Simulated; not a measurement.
mer-CrCl3(py)3 (C₁₅H₁₅Cl₃CrN₃). Charge 0, multiplicity 4. Geometry PBE-D4/def2-SVP; atoms count from 1.

```
atom    x (Å)    y (Å)    z (Å)
  C1  -1.1201  -0.8033  -1.6344
  C2  -1.1290  -1.4657  -2.8672
  C3   0.0922  -1.8018  -3.4682
  C4   1.2800  -1.4729  -2.8002
  C5   1.2065  -0.8356  -1.5563
  C6  -1.0818  -2.2999   1.4796
  C7  -1.9492  -3.2879   1.9587
  C8  -3.1267  -2.8984   2.6118
  C9  -3.3882  -1.5297   2.7662
 C10  -2.4777  -0.5991   2.2546
 C11   1.0810   2.5723  -0.9605
 C12   1.9518   3.5571  -1.4402
 C13   3.0784   3.8962  -0.6780
 C14   3.2868   3.2385   0.5424
 C15   2.3772   2.2586   0.9535
Cl16   1.7894  -0.8535   1.5243
Cl17  -1.8311   1.7086   0.1049
Cl18  -0.0889   1.5106   2.9436
Cr19  -0.0264   0.4818   0.9260
 N20   0.0272  -0.5016  -0.9867
 N21  -1.3479  -0.9840   1.6200
 N22   1.2971   1.9332   0.2086
 H23  -2.0430  -0.4572  -1.1443
 H24  -2.0894  -1.7027  -3.3471
 H25   0.1177  -2.3128  -4.4429
 H26   2.2641  -1.7137  -3.2274
 H27   2.1011  -0.6095  -0.9562
 H28  -0.1215  -2.5429   1.0008
 H29  -1.6900  -4.3479   1.8245
 H30  -3.8279  -3.6518   3.0026
 H31  -4.2912  -1.1730   3.2818
 H32  -2.6264   0.4865   2.3399
 H33   0.1570   2.2969  -1.4902
 H34   1.7346   4.0534  -2.3969
 H35   3.7808   4.6688  -1.0268
 H36   4.1476   3.4775   1.1831
 H37   2.4860   1.7050   1.8967
```

Single mean-field runs in def2-TZVP are fitted with def2-universal-jkfit.

Estimate the Mulliken populations of the heavy atoms from the PBE0/def2-TZVP orbitals of the program.


```json
{"atom": "C1", "charge (e)": "-0.02", "spin (α − β)": "0.01", "d electrons": "–"}
{"atom": "C2", "charge (e)": "-0.10", "spin (α − β)": "-0.01", "d electrons": "–"}
{"atom": "C3", "charge (e)": "-0.11", "spin (α − β)": "0.01", "d electrons": "–"}
{"atom": "C4", "charge (e)": "-0.10", "spin (α − β)": "-0.01", "d electrons": "–"}
{"atom": "C5", "charge (e)": "-0.02", "spin (α − β)": "0.01", "d electrons": "–"}
{"atom": "C6", "charge (e)": "-0.01", "spin (α − β)": "0.02", "d electrons": "–"}
{"atom": "C7", "charge (e)": "-0.11", "spin (α − β)": "-0.01", "d electrons": "–"}
{"atom": "C8", "charge (e)": "-0.10", "spin (α − β)": "0.02", "d electrons": "–"}
{"atom": "C9", "charge (e)": "-0.10", "spin (α − β)": "-0.01", "d electrons": "–"}
{"atom": "C10", "charge (e)": "0.02", "spin (α − β)": "0.01", "d electrons": "–"}
{"atom": "C11", "charge (e)": "-0.02", "spin (α − β)": "0.02", "d electrons": "–"}
{"atom": "C12", "charge (e)": "-0.11", "spin (α − β)": "-0.01", "d electrons": "–"}
{"atom": "C13", "charge (e)": "-0.10", "spin (α − β)": "0.02", "d electrons": "–"}
{"atom": "C14", "charge (e)": "-0.10", "spin (α − β)": "-0.01", "d electrons": "–"}
{"atom": "C15", "charge (e)": "0.02", "spin (α − β)": "0.02", "d electrons": "–"}
{"atom": "Cl16", "charge (e)": "-0.41", "spin (α − β)": "-0.02", "d electrons": "–"}
{"atom": "Cl17", "charge (e)": "-0.41", "spin (α − β)": "-0.02", "d electrons": "–"}
{"atom": "Cl18", "charge (e)": "-0.35", "spin (α − β)": "-0.02", "d electrons": "–"}
{"atom": "Cr19", "charge (e)": "0.05", "spin (α − β)": "3.25", "d electrons": "4.61"}
{"atom": "N20", "charge (e)": "-0.10", "spin (α − β)": "-0.07", "d electrons": "–"}
{"atom": "N21", "charge (e)": "-0.04", "spin (α − β)": "-0.09", "d electrons": "–"}
{"atom": "N22", "charge (e)": "-0.04", "spin (α − β)": "-0.09", "d electrons": "–"}
```
Mulliken values depend strongly on the basis.

Where does the spin sit?

Summed by element: C 0.07, Cl -0.07, Cr 3.25, N -0.25, H -0.01, of 3 unpaired in all. Largest on single atoms: Cr19 3.25, N22 -0.09, N21 -0.09.

And the Mayer bond orders between heavy atoms (over 0.3)?

Cl16–Cr19 0.92 (2.33 Å); Cl17–Cr19 0.92 (2.33 Å); Cl18–Cr19 1.09 (2.27 Å); Cr19–N20 0.45 (2.15 Å); Cr19–N21 0.52 (2.09 Å); Cr19–N22 0.52 (2.09 Å); C1–C2 1.42 (1.40 Å); C1–N20 1.34 (1.35 Å); C2–C3 1.43 (1.40 Å); C3–C4 1.43 (1.40 Å); C4–C5 1.42 (1.40 Å); C5–N20 1.34 (1.35 Å); C6–C7 1.43 (1.40 Å); C6–N21 1.34 (1.35 Å); C7–C8 1.43 (1.40 Å); C8–C9 1.43 (1.40 Å); C9–C10 1.42 (1.40 Å); C10–N21 1.34 (1.35 Å); C11–C12 1.43 (1.40 Å); C11–N22 1.34 (1.35 Å); C12–C13 1.43 (1.40 Å); C13–C14 1.43 (1.40 Å); C14–C15 1.42 (1.40 Å); C15–N22 1.34 (1.35 Å).
